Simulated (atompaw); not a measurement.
## Building the PAW (atompaw) potential for hafnium (Hf) (PBE, scalar-relativistic).

```
Element                 : hafnium (Hf)
Generator               : atompaw 4.2.0.5
Type                    : PAW
Functional              : PBE
Relativity              : scalar-relativistic
Frozen core             : [Kr] 4d10 4f14
Valence charge          : 12
Reference configuration : 5s2 5p6 5d2 6s1 6p0 (charge +1)
Partial waves           : 5s (bound): rc 1.35 bohr; 6s (bound): rc 1.75 bohr; 5p (bound): rc 2.10 bohr; 6p (bound, empty): rc 3.00 bohr; 5d (bound): rc 3.00 bohr; 5d channel at -0.25 Ry: rc 3.00 bohr; 5f channel at 0.15 Ry: rc 3.00 bohr; 5f channel at 0.7 Ry: rc 3.00 bohr
Local potential         : bessel scheme, radius 2.60 bohr
Core correction         : smooth core density matched at 1.75 bohr
Augmentation charge     : sinc compensation charge, radius 2.20 bohr; PAW radius 3.00 bohr; waves and projectors: custom rrkj gramschmidtortho
```

All-electron outer shells of the reference configuration (PBE, scalar-relativistic, ld1.x):

```csv
shell,level (eV),outermost node (bohr),outermost maximum (bohr)
5s,-73.94,0.55,1.01
5p,-42.51,0.60,1.16
4f,-23.76,–,0.45
6s,-10.97,1.36,2.78
5d,-9.21,0.67,1.67
6p,-6.36,1.64,3.62
```

**Question.** Estimate the cutoffs (Ry, on a coarse ladder) from which the occupation-weighted sum of valence levels, in a spherical-Bessel basis at the reference potential, stays within 10 and 1 mRy of its value at 400 Ry.

**Answer.** 25 Ry and 40 Ry.

**Question.** What does a ghost test show?

**Answer.** No extra level below or beside the all-electron valence levels (s, p, d, f tested).

**Question.** Is the overlap operator S = 1 + Σ q|β⟩⟨β| positive definite (Bessel basis up to 400 Ry)?

**Answer.** Yes: its lowest eigenvalue is 0.23 (s channel).

Time and hardware: the atompaw run behind this took 55 s (wall time) on one thread (processor not recorded).
